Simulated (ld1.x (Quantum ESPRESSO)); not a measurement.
erbium TM semilocal: all-electron and pseudo phase curves

* Element: erbium
* Generator: ld1.x (Quantum ESPRESSO) 7.5
* Type: norm-conserving Troullier–Martins (semilocal form)
* Functional: PBE
* Relativity: scalar-relativistic
* Frozen core: [Kr] 4d10
* Valence charge: 22
* Reference configuration: 4f12 5s2 5p6 5d0 6s2 6p0
* Partial waves: 5p (bound): rc 1.50 bohr; 5d (bound, empty): rc 2.40 bohr; 4f (bound): rc 0.60 bohr; 5s (bound): rc 1.15 bohr
* Local potential: the s channel
* Core correction: Bessel-smoothed model core inside 0.50 bohr

Occupied shells without a wave of their own: 6s. They enter only through the test configuration that unscreens the potential, and ld1.x also counts them in the model core charge.

The phase is arctan(r·u′/u) with u = r·R(r), unwrapped; energies in Ry, scanned from -6 to 5 Ry. A pole is an energy at which the radial function vanishes at the test radius. The pseudo phase is shifted by a multiple of π to meet the all-electron one at the reference energy, and phase errors are pseudo minus all-electron; the curves can meet again beyond the range given. Levels narrower than the energy grid can be missing from the lists of poles.

```csv
channel,radius (bohr),reference energy (Ry),"poles, all-electron","poles, pseudo",unbroken range about the reference energy with phases within 0.05 rad,phase error 1 Ry above the reference energy (rad)
s,2.62,-3.81,"-3.72, 3.64","-3.72, 3.50",below 0.4,-0.000
p,2.62,-1.94,-1.67,-1.67,below 1.3,-0.001
d,2.62,-0.07,1.14,1.14,below 3.5,-0.001
f,2.62,-0.23,"-0.19, 4.52","-0.18, 4.52",not even at the reference energy,+0.000
```

A Bessel basis up to 400 Ry misses an occupied level by 0.29 Ry, so cutoffs and ghosts were not judged. ld1.x takes every shell without a wave as core, so the model core holds the 6s electrons as well and exchange and correlation see them twice. This cancels in the reference configuration, but the file is broken for other ones, and its errors say nothing about a proper core correction.

Phases in the p channel:

| E (Ry) | all-electron | pseudo |
| --- | --- | --- |
| -6.00 | 1.401 | 1.401 |
| -5.74 | 1.396 | 1.396 |
| -5.48 | 1.390 | 1.390 |
| -5.22 | 1.384 | 1.384 |
| -4.96 | 1.378 | 1.378 |
| -4.70 | 1.370 | 1.370 |
| -4.44 | 1.361 | 1.361 |
| -4.18 | 1.351 | 1.351 |
| -3.92 | 1.339 | 1.339 |
| -3.66 | 1.324 | 1.324 |
| -3.40 | 1.304 | 1.304 |
| -3.14 | 1.277 | 1.277 |
| -2.88 | 1.234 | 1.234 |
| -2.62 | 1.155 | 1.155 |
| -2.36 | 0.937 | 0.937 |
| -2.10 | -0.393 | -0.394 |
| -1.84 | -1.430 | -1.430 |
| -1.58 | -1.615 | -1.615 |
| -1.32 | -1.692 | -1.693 |
| -1.06 | -1.742 | -1.742 |
| -0.80 | -1.781 | -1.782 |
| -0.54 | -1.819 | -1.820 |
| -0.28 | -1.858 | -1.860 |
| -0.02 | -1.904 | -1.906 |
| 0.24 | -1.960 | -1.964 |
| 0.50 | -2.034 | -2.041 |
| 0.76 | -2.140 | -2.151 |
| 1.02 | -2.303 | -2.324 |
| 1.28 | -2.569 | -2.611 |
| 1.54 | -2.998 | -3.067 |
| 1.80 | -3.517 | -3.591 |
| 2.06 | -3.920 | -3.974 |
| 2.32 | -4.166 | -4.203 |
| 2.58 | -4.317 | -4.344 |
| 2.84 | -4.415 | -4.436 |
| 3.10 | -4.483 | -4.500 |
| 3.36 | -4.534 | -4.549 |
| 3.62 | -4.572 | -4.586 |
| 3.88 | -4.604 | -4.616 |
| 4.14 | -4.630 | -4.642 |
| 4.40 | -4.652 | -4.664 |
| 4.66 | -4.671 | -4.683 |
| 4.92 | -4.688 | -4.700 |

Timing: the calculation behind this took 1.9 s of wall time on one thread (processor not recorded).
